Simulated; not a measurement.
Reactions of `CC=CC(=O)OCC`.

Gas-phase electronic energies from the program, PBE0-D4/def2-TZVP geometries. CCSD(T)/CBS adds triple-zeta CCSD(T) − MP2 to the extrapolated MP2 energy (def2 sets, frozen cores). This one scheme is used for every species, atoms too. For atomizations the MP2-based limit and the directly extrapolated one differ by several kJ/mol either way, and by 10 to 25 for some Ge, Se and Sn compounds, so smaller differences from it don't rank the levels. Double bonds are as drawn, so ΔE can hold a change between cis and trans. Functionals use def2-TZVPP. No spin–orbit coupling; open shells (•) take unrestricted orbitals. Spin–orbit coupling would lower the free atoms: a little for C, O. Elements past krypton have def2 core potentials. For I, Sn outer-core shells are correlated without core-valence functions, so the limit isn't a true one: a few kJ/mol of doubt a bond, and 10 to 20 or more in all where bonds break to atoms. Scalar relativity is left out up to krypton. Each species was taken in one conformer, which may not be the lowest.

```json
{"reaction": "`C/C=C/C(=O)OCC` + `[BH]1[NH][SnH2]1` → `[CH3][SnH]1[BH][NH]1` + `C=CC(=O)OCC`", "PBE0-D4 (kJ/mol)": "-7", "MP2/CBS(def2) (kJ/mol)": "-23", "r2SCAN-D4 (kJ/mol)": "-9", "B2PLYP (kJ/mol)": "-13", "CCSD(T)/CBS(def2) (kJ/mol)": "-19"}
{"reaction": "`C/C=C/C(=O)OCC` + H₂ → `C=CC(=O)OCC` + CH₄", "PBE0-D4 (kJ/mol)": "-52", "MP2/CBS(def2) (kJ/mol)": "-51", "r2SCAN-D4 (kJ/mol)": "-52", "B2PLYP (kJ/mol)": "-60", "CCSD(T)/CBS(def2) (kJ/mol)": "-55"}
{"reaction": "`C/C=C/C(=O)OCC` + `O=C[CH2][ZnH]` → `[CH3][Zn][CH2]C=O` + `C=CC(=O)OCC`", "PBE0-D4 (kJ/mol)": "-12", "MP2/CBS(def2) (kJ/mol)": "-26", "r2SCAN-D4 (kJ/mol)": "-16", "B2PLYP (kJ/mol)": "-19", "CCSD(T)/CBS(def2) (kJ/mol)": "-22"}
{"reaction": "`C/C=C/C(=O)OCC` → `C=CC(=O)OCC` + `[CH2]` (triplet)", "PBE0-D4 (kJ/mol)": "450", "MP2/CBS(def2) (kJ/mol)": "462", "r2SCAN-D4 (kJ/mol)": "429", "B2PLYP (kJ/mol)": "440", "CCSD(T)/CBS(def2) (kJ/mol)": "448"}
{"reaction": "`C/C=C/C(=O)OCC` → 6 C• + 10 H• + 2 O•", "PBE0-D4 (kJ/mol)": "7723", "MP2/CBS(def2) (kJ/mol)": "7799", "r2SCAN-D4 (kJ/mol)": "7697", "B2PLYP (kJ/mol)": "7593", "CCSD(T)/CBS(def2) (kJ/mol)": "7647"}
{"reaction": "`C/C=C/C(=O)OCC` + H₂ → `CCOC=O` + `C=CC`", "PBE0-D4 (kJ/mol)": "-15", "MP2/CBS(def2) (kJ/mol)": "-14", "r2SCAN-D4 (kJ/mol)": "-11", "B2PLYP (kJ/mol)": "-24", "CCSD(T)/CBS(def2) (kJ/mol)": "-19"}
{"reaction": "`C/C=C/C(=O)OCC` → `CCC(=O)CC(C)=O`", "PBE0-D4 (kJ/mol)": "-16", "MP2/CBS(def2) (kJ/mol)": "-18", "r2SCAN-D4 (kJ/mol)": "-14", "B2PLYP (kJ/mol)": "-11", "CCSD(T)/CBS(def2) (kJ/mol)": "-15"}
{"reaction": "`C/C=C/C(=O)OCC` + HI → `C/C=C/I` + `CCOC=O`", "PBE0-D4 (kJ/mol)": "47", "MP2/CBS(def2) (kJ/mol)": "33", "r2SCAN-D4 (kJ/mol)": "48", "B2PLYP (kJ/mol)": "41", "CCSD(T)/CBS(def2) (kJ/mol)": "39"}
{"reaction": "`C/C=C/C(=O)OCC` + `CCCCl` → `CCOC(=O)CCCCl` + `C=CC`", "PBE0-D4 (kJ/mol)": "12", "MP2/CBS(def2) (kJ/mol)": "9", "r2SCAN-D4 (kJ/mol)": "14", "B2PLYP (kJ/mol)": "13", "CCSD(T)/CBS(def2) (kJ/mol)": "7"}
{"reaction": "`C/C=C/C(=O)OCC` + H₂ → `C/C=C\\C=O` + `CCO`", "PBE0-D4 (kJ/mol)": "30", "MP2/CBS(def2) (kJ/mol)": "30", "r2SCAN-D4 (kJ/mol)": "39", "B2PLYP (kJ/mol)": "24", "CCSD(T)/CBS(def2) (kJ/mol)": "26"}
```

Largest T1 diagnostic: 0.016, for `O=C[CH2][ZnH]`.

Wall times of runs on species here (2 to 20 atoms): PBE0-D4/def2-TZVPP single point (18 runs), 0.05 to 7.5 s each on 2 to 4 threads, plus one NVIDIA H100 GPU for 5 of the runs; r2SCAN-D4/def2-TZVPP single point (18 runs), 0.2 to 9 s each on 2 to 4 threads, plus one NVIDIA H100 GPU for 5 of the runs; PBE0-D4/def2-TZVP relaxation (18 runs), 0.15 to 34 s each on 2 to 4 threads, plus one NVIDIA H100 GPU for 5 of the runs; CCSD(T)/def2-TZVPP single point (16 runs), 0.1 s to 7.6 min each on 2 to 4 threads, plus one NVIDIA H100 GPU for 4 of the runs; PBE0-D4/def2-TZVP vibrational analysis (11 runs), 0.15 s to 3.3 min each on 2 to 4 threads. They ran on various AMD EPYC, Arm Neoverse and Intel Xeon processors (where recorded). Some hosts and some GPUs were shared, so the times are rough. The program was a development build.
